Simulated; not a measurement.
Reactions of CH3FGaI, SMILES `[CH3][Ga]([F])[I]`.

Calculated with an electronic-structure code (gas phase, PBE0-D4/def2-TZVP geometries, no zero-point term in ΔE). CBS: MP2 limit from def2 TZ/QZ plus the TZ coupled-cluster correction, frozen cores. def2 core potentials past Kr. For Ga, I, Nb, Ti outer-core shells are correlated without core-valence functions, which leaves a few kJ/mol of doubt a bond. Scalar relativity is left out up to krypton. Each species was taken in one conformer, which may not be the lowest.

(1) Order these by ΔE at CCSD(T)/CBS, lowest first. (An estimate is asked.)
A. `[CH3][Ga]([F])[I]` + `FC[SiH2]F` → `CC(F)[SiH2]F` + `[F][GaH][I]`
B. `[CH3][Ga]([F])[I]` + `CBCCF` → `C[BH][Ga]([CH3])[F]` + `FCCI`
C. `[CH3][Ga]([F])[I]` + `[OH][Ti]([Cl])([Cl])[Cl]` → `C[O][Ti]([Cl])([Cl])[Cl]` + `[F][GaH][I]`
D. `[CH3][Ga]([F])[I]` + `[NH]=[Nb]([OH])([OH])[F]` → `[F][GaH][I]` + `C[O][Nb](=[NH])([OH])[F]`

Largest T1 diagnostic: 0.024, for `[OH][Ti]([Cl])([Cl])[Cl]`.

Answers

(1) A (+8.5 kcal/mol), C (+18.7 kcal/mol), D (+22.7 kcal/mol), B (+46.5 kcal/mol).

Wall-clock times of runs on species here: PBE0-D4/def2-TZVP vibrational analysis (7 runs), 40 s to 2.6 min each. They ran on 2 to 8 threads of various AMD EPYC, Arm Neoverse and Intel Xeon processors (where recorded). Some shared hosts; development build.
